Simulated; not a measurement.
```yaml
crystal:
  periodic: [false, false, false]
  atoms:
    - {symbol: Pd, position_ang: [-1.307400, -0.749111, 0.605888]}
    - {symbol: Pd, position_ang: [0.652631, 1.113317, 0.985968]}
    - {symbol: Pd, position_ang: [-0.156817, 0.480036, -1.543572]}
    - {symbol: H, position_ang: [-0.495226, -0.971536, -0.820656]}
    - {symbol: H, position_ang: [1.130669, 0.573469, -0.505420]}
    - {symbol: H, position_ang: [0.176142, -0.446174, 1.277781]}
basis:
  gaussian: {orbitals: def2-SVPD, final_grid: {core_spheres: 1, valence_spheres: 1, degree: 5}}
total_charge: 1
magnetization: {spin_polarized: true, initial_magnetization: 2}
hamiltonian: {xc: {name: wB97M-V}}
```

```sh
$ dft run in.yaml --threads 4 --pin off --events-out ev --progress --plain --max-ram 3916MiB
```

It prints (some lines left out):

```
Functional definition: wB97M-V
1089 factors; their error is unknown
348 factors; integrals over basis functions are off by at most 1.0e-5 eV
mean field evaluation 1: about -10460.0294 eV, gradient 5.2e1 eV
mean field evaluation 2: about -10457.1703 eV, gradient 6.6e1 eV
mean field evaluation 4: about -10472.2672 eV, gradient 5.4e0 eV
mean field evaluation 8: about -10472.6006 eV, gradient 5.8e-1 eV
mean field evaluation 16: about -10453.8470 eV, gradient 4.5e-1 eV
mean field evaluation 32: about -10453.8731 eV, gradient 8.2e-3 eV
mean field -10453.87369278 eV, -384.1727723197 hartree, gradient 6.7e-6 eV, S^2 2.104979; 6 other end points of the search recorded, 0 dependent functions left out
reference -10453.87371150 eV, -384.1727730075 hartree; 29, 27 occupied and 97, 99 virtual orbitals, 1089 factors
Total energy: -10453.87371150 eV, -384.1727730075 hartree
```

In this input the integration grid is far too coarse. The calculation finished and met its thresholds. The result belongs to that input, not to the species as meant.

In the def2 sets Pd takes a core potential; there is no spin–orbit coupling.

The run behind this (6 atoms in its input) took 80 s of wall time on 4 threads of Arm Neoverse V2. The host was shared with other jobs. The program was a development build.
